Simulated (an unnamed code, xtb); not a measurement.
# Two structures of C5H9BO2

We compare a, a singlet given by its coordinates, with b, a singlet given by its coordinates. Both are isolated molecules in the gas phase, relaxed with B3LYP/def2-SVP.

a (Å):

```xyz
17

C     1.1410    0.3610    1.2698
C     1.5804    1.6232    0.5097
C     3.1405    0.1133   -0.1787
C     2.0715   -0.7061    0.6277
C     1.1659   -1.5264   -0.2215
B    -0.3805   -0.1735    1.0154
O     2.9661    1.4449    0.2200
O    -0.0470   -1.3240   -0.1311
H    -0.8808   -0.8309    1.9115
H    -1.1591    0.5863    0.4697
H     1.3867    0.4734    2.3360
H     1.0072    1.7407   -0.4336
H     1.4724    2.5512    1.0890
H     4.1723   -0.1972    0.0444
H     2.9794   -0.0050   -1.2724
H     2.5602   -1.3818    1.3528
H     1.5147   -2.3037   -0.9261
```

Close contacts (Å): C1–C2 1.54, C1–C4 1.55, C1–B6 1.63, C2–O7 1.43, C3–C4 1.57, C3–O7 1.40, C4–C5 1.49, C5–O8 1.23, B6–O8 1.66, C1–H11 1.10, C2–H12 1.11, C2–H13 1.10, C3–H14 1.10, C3–H15 1.11, C4–H16 1.11, C5–H17 1.11, B6–H9 1.22, B6–H10 1.22.

b (Å):

```xyz
17

C     1.4665   -1.1126   -0.0237
C     1.8916   -1.0076    1.4591
C     2.3909    0.4564    1.6037
C     2.3400    0.9517    0.1200
C     1.0181    1.6329   -0.1188
B    -0.0393   -0.6308   -0.3961
O    -0.0069    0.9978   -0.3719
O     2.4116   -0.1952   -0.6746
H    -0.8884   -0.8901    0.4426
H    -0.4038   -0.8727   -1.5325
H     1.6688   -2.1110   -0.4399
H     1.0603   -1.2332    2.1421
H     2.7166   -1.7004    1.6867
H     1.7653    1.0632    2.2783
H     3.4244    0.5151    1.9731
H     3.1585    1.6414   -0.1403
H     0.9314    2.7361   -0.0756
```

Close contacts (Å): C1–C2 1.55, C1–B6 1.62, C1–O8 1.47, C2–C3 1.55, C3–C4 1.57, C4–C5 1.51, C4–O8 1.40, C5–O7 1.23, B6–O7 1.63, C1–H11 1.10, C2–H12 1.10, C2–H13 1.10, C3–H14 1.10, C3–H15 1.10, C4–H16 1.10, C5–H17 1.11, B6–H9 1.22, B6–H10 1.22.

Runs give these differences E(b) − E(a): GFN2-xTB +2.1 kcal/mol; HF/STO-3G +5.5 kcal/mol (at GFN2-xTB geometries); r2SCAN-D4/def2-SVP +2.5 kcal/mol (at GFN2-xTB geometries).

Q: Estimate E(b) − E(a) at the level CCSD(T)/def2-SVP + ΔMP2/def2-TZVPP.

A: Calculated at CCSD(T)/def2-SVP + ΔMP2/def2-TZVPP: E(b) − E(a) = +3.6 kcal/mol, so structure a lies lower.

Level by level:

| level | geometry | E(b) − E(a) (kcal/mol) | departure from the last row (kcal/mol) | job, with rough time for the two |
| --- | --- | --- | --- | --- |
| GFN2-xTB | GFN2-xTB | +2.1 | −1.5 | optimisation |
| HF/STO-3G | GFN2-xTB | +5.5 | +1.9 | single point, 0.56 s |
| r2SCAN-D4/def2-SVP | GFN2-xTB | +2.5 | −1.1 | single point, 4.5 s |
| B3LYP/def2-SVP | B3LYP/def2-SVP | +3.1 | −0.6 | optimisation, 84 s |
| HF/def2-SVP | B3LYP/def2-SVP | +5.1 | +1.5 | part of the CCSD(T) run |
| MP2/def2-SVP | B3LYP/def2-SVP | +4.2 | +0.6 | part of the CCSD(T) run |
| CCSD(T)/def2-SVP | B3LYP/def2-SVP | +3.6 | 0.0 | single point |
| CCSD(T)/def2-SVP + ΔMP2/def2-TZVPP | B3LYP/def2-SVP | +3.6 |  | single point, 1.7 min |

The levels shown agree on the order. The largest departure from CCSD(T)/def2-SVP + ΔMP2/def2-TZVPP is that of HF/STO-3G, 1.9 kcal/mol. The last row adds to CCSD(T) the change of the MP2 difference between the two basis sets, here 0.0 kcal/mol.

With thermal terms from frequencies at re-optimised GFN2-xTB minima (ideal gas, soft modes damped towards free rotors, one conformer each, 298.15 K, 1 atm): on the last row, ΔE + ΔZPE = +3.8, ΔH = +3.7, ΔG = +4.2 kcal/mol.

The correlated steps freeze 8 core orbitals. Programs: unnamed code, xtb 6.7.1; the last row on 2 threads of Intel(R) Xeon(R) 6975P-C (Granite Rapids) on a shared host.
